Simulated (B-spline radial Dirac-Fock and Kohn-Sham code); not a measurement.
# Binding energies of U

System: atomic uranium, [Rn] 5f4 6d1 7s1 (not the ground configuration); nuclear rms radius 5.8571 fm (A = 238).

Input of the calculation (task.json; shells as n, l, electrons):

```json
{"items": [{
  "Z": 92,
  "q": 0,
  "cfg": [[1, 0, 2], [2, 0, 2], [2, 1, 6], [3, 0, 2], [3, 1, 6], [3, 2, 10], [4, 0, 2], [4, 1, 6], [4, 2, 10], [4, 3, 14], [5, 0, 2], [5, 1, 6], [5, 2, 10], [5, 3, 4], [6, 0, 2], [6, 1, 6], [6, 2, 1], [7, 0, 1]],
  "A": 238,
  "rrms": 5.8571,
  "do": ["binding"]
}]}
```

Launch: `python xray_run.py task.json out`

The computed values come from an atomic code on a B-spline grid: ΔSCF Dirac-Fock with Breit, self-energy and vacuum polarisation, finite nucleus, configuration average. No correlation. Energies are counted from the vacuum level. Subshells whose hole state is unreliable or did not converge are left out.

All terms are in eV, carry their sign (relaxation lowers the binding energy) and add up to the binding energy; ⟨r⟩ is the mean radius of the orbital in the initial state.

```csv
subshell,−ε (Koopmans),relaxation,Gaunt,retardation,QED,binding energy,⟨r⟩ (bohr)
1s,116435.6,-107.40,-531.10,51.31,-256.11,115592.3,0.014
2s,21931.4,-65.59,-64.45,4.99,-42.35,21764.0,0.057
2p1/2,21121.6,-71.38,-108.84,10.42,-3.29,20948.5,0.046
2p3/2,17290.1,-65.34,-69.01,16.42,-5.50,17166.6,0.056
3s,5617.0,-38.53,-12.70,0.97,-9.96,5556.8,0.147
3p1/2,5249.6,-40.12,-21.51,1.69,-1.07,5188.6,0.138
3p3/2,4357.6,-36.78,-13.15,3.31,-1.47,4309.5,0.157
3d3/2,3778.0,-40.48,-9.59,0.93,0.70,3729.5,0.135
3d5/2,3598.4,-39.38,-6.70,1.02,0.25,3553.5,0.141
4s,1473.2,-19.43,-2.88,0.22,-2.64,1448.5,0.320
4p1/2,1306.5,-19.58,-4.99,0.37,-0.22,1282.0,0.318
4p3/2,1071.0,-17.80,-2.73,0.79,-0.34,1050.9,0.353
4d3/2,804.1,-18.07,-1.54,0.12,0.21,784.9,0.351
4d5/2,760.5,-17.54,-0.85,0.15,0.10,742.4,0.361
4f5/2,408.8,-18.33,0.12,-0.10,0.19,390.7,0.351
4f7/2,397.6,-18.05,0.42,-0.09,0.14,380.0,0.357
5s,337.7,-9.37,-0.61,0.04,-0.64,327.1,0.672
5p1/2,270.7,-9.02,-1.03,0.07,-0.03,260.7,0.700
5p3/2,215.4,-8.09,-0.50,0.16,-0.06,206.9,0.776
5d3/2,113.9,-7.16,-0.16,0.01,0.06,106.6,0.872
5d5/2,105.4,-6.86,-0.03,0.01,0.03,98.59,0.901
5f,4.73,-3.37,0.09,-0.02,0.02,1.45,1.625
6p1/2,33.20,-2.77,-0.16,0.01,0.00,30.28,1.690
6p3/2,23.85,-2.18,-0.07,0.02,0.00,21.62,1.938
6d,3.30,-0.35,0.00,0.00,0.00,2.96,4.061
7s,5.00,-0.24,-0.01,0.00,-0.01,4.75,4.664
```

For the deepest level, K (1s), the Breit terms make up -0.415 % of the binding energy, QED -0.222 % and orbital relaxation -0.093 %.
